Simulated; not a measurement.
Species: neutral tantalum. Configuration: [Xe] 4f14 5d3 6s2 (the NIST ground configuration). All-electron calculation, scalar-relativistic Kohn-Sham, AM05, spin-unpolarised, spherical densities, finite nucleus; Fermi nuclear charge, rms radius 5.3507 fm. Program: a radial shooting solver on a logarithmic mesh with Libxc functionals.

Normalised radial functions P(r) = r R(r), r in bohr:

r              5s       5p      4f
0.002343   0.1131   0.0066  0.0000
0.003727   0.1481   0.0142  0.0000
0.00588    0.1777   0.0298  0.0000
0.009352   0.1820   0.0608  0.0001
0.01475    0.1267   0.1142  0.0003
0.02347   -0.0214   0.1907  0.0017
0.03702   -0.2189   0.2475  0.0080
0.05888   -0.2729   0.1759  0.0355
0.0929     0.0459  -0.1084  0.1299
0.1478     0.4155  -0.3530  0.3864
0.2331    -0.0173  -0.0048  0.8326
0.3708    -0.6108   0.5216  1.2293
0.585      0.2085  -0.0037  1.1681
0.9229     1.1157  -0.9087  0.7329
1.468      0.7238  -0.8542  0.2972
2.316      0.1512  -0.2977  0.0746
3.683      0.0080  -0.0358  0.0094
5.811      0.0001  -0.0011  0.0004
9.242      0.0000  0.0000  0.0000

5s: eigenvalue -73.007 eV, 4 radial nodes at r = 0.0223, 0.0888, 0.231, 0.543 bohr, <r> = 1.10 bohr, 90 % of the charge inside 1.58 bohr. 5p: eigenvalue -39.415 eV, 3 radial nodes at r = 0.0804, 0.234, 0.584 bohr, <r> = 1.29 bohr, 90 % of the charge inside 1.90 bohr. 4f: eigenvalue -24.777 eV, 0 radial nodes, <r> = 0.639 bohr, 90 % of the charge inside 1.07 bohr.

Timing: the run behind this took 0.12 s on one thread (processor not recorded).
